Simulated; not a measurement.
Problem. The francium ion Fr8+, 79 electrons, occupied as [Xe] 4f14 5d10 6s1 (the NIST ground configuration). All-electron calculation, Dirac Kohn-Sham, PBE, spin-unpolarised, spherical densities, finite nucleus; Fermi nuclear charge, rms radius 5.6951 fm. Program: a radial shooting solver on a logarithmic mesh with Libxc functionals. Some entries of the table are withheld. Estimate them.

| orbital | occ. | eigenvalue (hartree) | <r^2> (bohr^2) | <r> (bohr) |
|---|---|---|---|---|
| 1s1/2 | 2 | (1) | 0.0003058 | 0.01481 |
| 2s1/2 | 2 | -682.8026 | 0.004546 | 0.06149 |
| 2p1/2 | 2 | -657.7677 | 0.003165 | 0.05011 |
| 2p3/2 | 4 | -550.8672 | 0.004337 | 0.05966 |
| 3s1/2 | 2 | -171.1965 | 0.02939 | 0.1599 |
| 3p1/2 | 2 | -159.7359 | 0.02654 | 0.1506 |
| 3p3/2 | 4 | -135.4792 | 0.03276 | 0.1679 |
| 3d3/2 | 4 | -116.7937 | 0.02477 | 0.1453 |
| 3d5/2 | 6 | -111.7380 | 0.02644 | 0.1505 |
| 4s1/2 | 2 | -44.21130 | 0.1384 | 0.3500 |
| 4p1/2 | 2 | -39.12083 | 0.1391 | (2) |
| 4p3/2 | 4 | -32.98184 | 0.1682 | (3) |
| 4d3/2 | 4 | -24.72467 | 0.1708 | 0.3848 |
| 4d5/2 | 6 | -23.58169 | 0.1804 | 0.3957 |
| 4f5/2 | 6 | -12.78824 | 0.1833 | 0.3939 |
| 4f7/2 | 8 | -12.50760 | 0.1885 | 0.3996 |
| 5s1/2 | 2 | -11.75348 | 0.6267 | 0.7487 |
| 5p1/2 | 2 | -9.87538 | 0.6932 | 0.7857 |
| 5p3/2 | 4 | -8.54533 | 0.8393 | 0.8650 |
| 5d3/2 | 4 | -5.79786 | 1.109 | 0.9893 |
| 5d5/2 | 6 | -5.60514 | 1.171 | 1.017 |
| 6s1/2 | 1 | -4.27472 | 2.741 | 1.572 |

Solution. 
(1) 1s1/2 eigenvalue (hartree): -3719.167
(2) 4p1/2 <r> (bohr): 0.3495
(3) 4p3/2 <r> (bohr): 0.3848

Timing: the calculation behind this took 0.2 s of wall time on one thread (processor not recorded).
